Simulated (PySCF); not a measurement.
Input for PySCF:
```python
from pyscf import gto, scf, mcscf
import numpy

mol = gto.Mole()
mol.atom = '''
    B    -0.010656    0.711357   -0.062668
    Cl    1.485705   -0.084460   -0.014395
    Cl   -1.482571   -0.124763    0.032827
'''
mol.basis = '6-31g'
mol.charge = 0
mol.spin = 1
mol.verbose = 3
mol.build()

mf = scf.ROHF(mol)
mf.kernel()
mc = mcscf.CASSCF(mf, 5, 5)
mc.fix_spin_(ss=0.75)
mc.kernel()
occ = numpy.linalg.eigvalsh(mc.fcisolver.make_rdm1(mc.ci, mc.ncas, mc.nelecas))[::-1]
ss = mc.fcisolver.spin_square(mc.ci, mc.ncas, mc.nelecas)[0]
print('natural occupations', occ.round(4), ' <S^2>', round(ss, 4))
```

Task: What total energy does CASSCF(5,5)/6-31G in PySCF give?

Result: -943.6196 Eh

Task: What is the computed natural occupations of the active orbitals (CASSCF(5,5)/6-31G)?

Result: 1.98, 1.98, 1.00, 0.02, 0.02

Task: Give the SCF-reference dipole moment at the level CASSCF(5,5)/6-31G.

Result: 0.63 D

These values belong to the state on which the SCF converged, which isn't shown to be the lowest.
